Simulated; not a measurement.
Consider the ligand exchange at the Si–S bond: `[SiH3]CS[SiH3]` + `BO` → `BO[SiH3]` + `[SiH3]CS`.

Computed with an electronic-structure code on PBE0-D4/def2-TZVP structures; ΔE is electronic, products minus reactants. CCSD(T)/CBS adds triple-zeta CCSD(T) − MP2 to the extrapolated MP2 energy (def2 sets, frozen cores). This one scheme is used for every species. DFT in def2-TZVPP. One conformer a species, not always the lowest.

CCSD(T)/CBS gives -27.3 kJ/mol.

Question: Another level gave -33.8 kJ/mol. Which?
A. revPBE-D4/def2-TZVPP
B. ωB97X-V/def2-TZVPP
C. CCSD/def2-TZVPP
D. BHLYP/def2-TZVPP

Answer: C. CCSD/def2-TZVPP -33.8, ωB97X-V -28.0, revPBE-D4 -9.0, BHLYP -41.3 kJ/mol.

Largest T1 diagnostic among the species: 0.014.

The D4 term adds +7.4 kJ/mol with B3LYP and +4.2 kJ/mol with PBE0; it sums over pairs of atoms, weighted by their polarisabilities, and B3LYP, whose exchange is more repulsive, gets the larger term. At CCSD(T), def2-SVP lies +5.8 kJ/mol from the extrapolated value and def2-TZVPP −2.2 kJ/mol. From BLYP to BHLYP (50 % exact exchange), in def2-TZVPP and without D4, ΔE moves by −8.8 kJ/mol.

CCSD(T)/CBS has its own doubt, a few kJ/mol and more with outer-core shells, so smaller differences from it don't rank the levels.

B3LYP here is the variant with VWN-RPA as its local correlation; programs differ in this.

Wall times of runs on species here (5 to 12 atoms): CCSD(T)/def2-SVP single point (4 runs), 0.3 to 2.8 s each; PBE0-D4/def2-TZVP vibrational analysis (4 runs), 13 s to 2.1 min each. They ran on 2 to 4 threads of various AMD EPYC and Arm Neoverse processors (where recorded). Some hosts were shared with other jobs. The program was a development build.
